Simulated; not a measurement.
Valence configurations of Am3+ (all share [Rn]). Method: scalar-relativistic Kohn-Sham, PBE, spin-polarised, spherical densities, finite nucleus; open shells are filled with parallel spins first (spin-orbit coupling, left out, can overturn this in heavy ions); Fermi nuclear charge, rms radius 5.9048 fm; computed with a radial shooting solver on a logarithmic mesh with Libxc functionals. Energies are relative to 5f6; eigenvalues in eV for spin up.

| valence | E (eV) | moment (Bohr magnetons) | e(5f) | e(6d) | e(7p) | e(7s) |
|---|---|---|---|---|---|---|
| 5f6 | 0.000 | 6 | -30.918 | - | - | - |
| 5f5 7s1 | 9.587 | 6 | -36.849 | - | - | -25.401 |
| 5f5 6d1 | 8.640 | 6 | -34.919 | -25.169 | - | - |
| 5f4 6d2 | 19.671 | 6 | -39.018 | -26.813 | - | - |
| 5f4 7s2 | 24.325 | 4 | -43.062 | - | - | -26.859 |
| 5f4 6d1 7s1 | 21.292 | 6 | -41.043 | -28.140 | - | -26.408 |
| 5f3.5 6d1 7s1.5 | 30.012 | 5 | -44.207 | -29.450 | - | -27.132 |
| 5f5.5 6d0.5 | 4.031 | 6 | -32.904 | -24.332 | - | - |
| 5f4 7s1 7p1 | 30.656 | 6 | -44.379 | - | -20.694 | -28.207 |
| 5f3.5 6d1 7s0.5 7p1 | 36.800 | 6 | -45.524 | -30.569 | -20.522 | -28.136 |

NIST lists [Rn] 5f6 as the ground configuration; this level of theory agrees among the configurations tried. The energies are those of spherical high-spin densities, not of single terms.

Run times: 10 timed runs behind this needed 0.36 to 0.48 s of wall time each (median 0.45 s), on one thread (processor not recorded).
